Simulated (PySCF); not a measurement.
**A series of derivatives of N#CC1=C[SiH2]C1F**

Parent skeleton `[N:1]#[C:2][C:3]1=[CH:4][SiH2:5][CH:6]1[F:7]`; one hydrogen on atom 6 is replaced by X. Hydrogens on one atom are averaged.

One conformer, relativity neglected, no solvent, averaged over atoms made equivalent by symmetry, fast rotation or ring inversion. Shielding tensors at PBE0/pcSseg-1 (GIAO); GFN2-xTB structure; PySCF.

References, each an isolated molecule treated in the same way: 15N vs NH3; 13C and 29Si and 1H against TMS; CFCl3 for 19F.

Known members:
```tsv
X	N1	C2	C3	C4	Si5	C6	F7	H(C4)	H(Si5)
CN	337.2	117.5	144.2	168.0	-21.7	86.5	-198.9	7.51	5.15
CH2SiH3	332.6	117.7	151.7	163.8	-29.3	105.3	-176.6	7.37	4.91
```

Four more derivatives gave (δ, ppm):
| compound | N1 | C2 | C3 | C4 | Si5 | C6 | F7 | H(C4) | H(Si5) |
| --- | --- | --- | --- | --- | --- | --- | --- | --- | --- |
| 1 | 331.1 | 118.3 | 149.2 | 167.1 | -37.5 | 113.0 | -177.0 | 7.52 | 4.90 |
| 2 | 333.2 | 118.1 | 147.5 | 165.9 | -24.1 | 92.5 | -183.7 | 7.41 | 5.05 |
| 3 | 327.6 | 118.1 | 142.2 | 169.6 | -34.9 | 109.2 | -188.8 | 7.63 | 5.12 |
| 4 | 332.4 | 118.0 | 149.4 | 165.6 | -33.7 | 108.2 | -186.8 | 7.49 | 4.82 |

Their substituents are CH2NH2, allyl, ethynyl, iPr. Which is which?

Answers

1: X = iPr (CC(C)[C@]1(F)[SiH2]C=C1C#N); 2: X = ethynyl (C#C[C@]1(F)[SiH2]C=C1C#N); 3: X = CH2NH2 (N#CC1=C[SiH2][C@]1(F)CN); 4: X = allyl (C=CC[C@]1(F)[SiH2]C=C1C#N).

Unscaled 19F shifts against computed CFCl3 carry errors that often reach 10 to 50 ppm. Experimental scales use liquid or dissolved standards, which lie at an offset from isolated NH3 (liquid NH3: subtract about 20 ppm). Unscaled 15N shifts of sp2 nitrogen come out 20 to 40 ppm too high even then.

Run times: 6 timed runs behind this (PBE0/pcSseg-1 NMR shielding; inputs of 12 to 20 atoms) needed 26 to 55 s of wall time each (median 39 s), on one thread of Arm Neoverse V1 or Arm Neoverse V2. The hosts were shared, so the times are rough.
